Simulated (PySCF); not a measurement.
Two structures of CH₅ClOSi, closed shell, reached by relaxing down either side of one saddle point (PBE0-D4/def2-TZVP). Energies are electronic, without zero-point energy. Computed with PySCF 2.14 with density fitting (its default auxiliary sets; JK sets also for MP2 and CCSD(T)) (basis: def2-TZVPP and def2-QZVPP); correlated methods freeze the cores. Extrapolation: Hartree–Fock as exp(−7.88 √X), correlation as X^−2.97. First:

Si1  (-1.262, -0.759, -1.290)
Cl2  (0.693, -1.155, -2.089)
H3  (-0.509, 1.467, -0.523)
O4  (-0.611, 0.643, -0.032)
C5  (0.515, 0.436, 0.844)
H6  (-1.128, -1.723, -0.116)
H7  (1.422, 0.283, 0.260)
H8  (0.286, -0.463, 1.410)
H9  (0.607, 1.294, 1.510)
(Å)

Second:

```tsv
atom	x (Å)	y (Å)	z (Å)
Si1	-1.0023	-0.1010	-0.8407
Cl2	0.2126	-0.5909	-2.4273
H3	-1.2214	1.3629	-0.9311
O4	-0.3084	-0.5075	0.5725
C5	0.9054	0.0342	1.0505
H6	-2.2487	-0.8820	-0.9425
H7	1.7483	-0.2931	0.4345
H8	1.0548	-0.3223	2.0702
H9	0.8779	1.1294	1.0608
```

(1) Which bonds change from the first to the second?

(2) Give the saddle point's structure and its height above each. (An estimate is asked for; the value comes from the calculation.)

No T1 diagnostic of these runs exceeds 0.014. The restricted Hartree–Fock reference is unstable towards an unrestricted one at one or more of these structures.

## Answers

(1) SiHCl ([SiH][Cl]) + CH₄O ([CH3][OH]) → CH₅ClOSi ([CH3][O][SiH2][Cl]); bonds formed: Si1–H3; dative contacts that become bonds: Si1–O4; bonds broken: H3–O4.

(2) The calculation gives: 117.4 kJ/mol above the first and 335.8 kJ/mol above the second (CCSD(T) at an estimated basis limit (MP2 extrapolated from triple and quadruple zeta, plus CCSD(T) − MP2 in triple zeta)).
Si1  (-1.118, -0.446, -1.175)
Cl2  (0.562, -1.476, -1.851)
H3  (-0.880, 1.118, -0.730)
O4  (-0.555, 0.478, 0.301)
C5  (0.742, 0.477, 0.898)
H6  (-1.945, -1.566, -0.617)
H7  (1.524, 0.576, 0.143)
H8  (0.877, -0.467, 1.429)
H9  (0.794, 1.307, 1.602)
(Å)

Losses and insertions of silylenes and their heavier kin drive the gas-phase chemistry of silicon and germanium vapour deposition.

Labels in which every atom is bracketed show which atoms are joined, not bond orders.

For scale, one of the runs: CCSD(T)/def2-TZVPP, 216 basis functions, launched by `OMP_NUM_THREADS=4 python run.py`. Time: 2.5 min of wall clock on 4 CPU threads of an AMD EPYC 9R45; the host was shared. Peak host memory: 3.2 GiB.
